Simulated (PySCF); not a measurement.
Compound: Cu(THT)(SH), C4H9CuS2 (singlet state).
Z-matrix (Å and degrees, PBE0-D3(BJ)/def2-SVP geometry), rows numbered from 1:
```
Cu
S   1  2.2224
C   2  1.8524  1   98.18
C   3  1.5265  2  106.44  1  -104.34
C   4  1.5239  3  107.79  2    30.18
C   5  1.5180  4  105.99  3   -48.39
H   3  1.0984  2  108.30  1   133.67
H   3  1.0981  2  107.53  1    16.27
H   4  1.1005  3  110.36  2   153.00
H   4  1.1020  3  109.70  2   -88.98
H   5  1.1031  4  110.33  3    69.98
H   5  1.1010  4  112.14  3  -169.85
H   6  1.0982  2  108.23  1   -45.92
H   6  1.1007  2  108.02  1  -163.75
S   1  2.1399  2  172.84  3    40.34
H  15  1.3541  1   93.46  2  -173.97
```

The closed-shell ground state was solved at several levels (PySCF, density fitting, gas phase, non-relativistic).

```tsv
level	basis functions	total energy (Eh)	HOMO (eV)	LUMO (eV)	gap (eV)	dipole (D)
B3LYP/pcSseg-1 (pcSseg-2 on Cu)	234	-2594.8948	-5.21	-0.54	4.67	7.36
PBE/pcSseg-1 (pcSseg-2 on Cu)	234	-2594.0129	-4.33	-1.28	3.05	6.94
CAM-B3LYP/def2-SVPD	240	-2594.2656	-6.89	0.26	7.15	7.86
```

Question: Estimate the row for PBE0/pcSseg-1 (pcSseg-2 on Cu), a basis of 234 functions; the other rows only guide the guess.

Answer: Total energy -2594.0859 Eh, HOMO -5.46 eV, LUMO -0.35 eV, gap 5.11 eV, dipole 7.52 D.

Question: Over all these levels, which gives the widest orbital gap and which the narrowest?

Answer: CAM-B3LYP/def2-SVPD (range-separated hybrid) has the widest, 7.15 eV, and PBE/pcSseg-1 (pcSseg-2 on Cu) (GGA) the narrowest, 3.05 eV. Functional and basis both differ between the two, so the spread mixes both effects.

Question: In the pcSseg-1 (pcSseg-2 on Cu) basis, how does the gap go with the fixed share of exact exchange?

Answer: PBE (0 %) 3.05 eV; B3LYP (20 %) 4.67 eV; PBE0 (25 %) 5.11 eV. Each rise in the share widens the gap here.

Question: How far do the dipole and the HOMO energy spread over the levels?

Answer: The dipole runs from 6.94 to 7.86 D (mean 7.42 D) and the HOMO from -6.89 to -4.33 eV.

Wall times with 16 atoms in the input: B3LYP/pcSseg-1 Cu:pcSseg-2 NMR shielding, 44 s; PBE0/pcSseg-1 Cu:pcSseg-2 NMR shielding, 61 s; PBE/pcSseg-1 Cu:pcSseg-2 NMR shielding, 64 s; TDDFT CAM-B3LYP/def2-SVPD, 1.9 min. They ran on one thread of Arm Neoverse V2. Each time covers all that its run computed. The hosts were shared, so the times are rough.
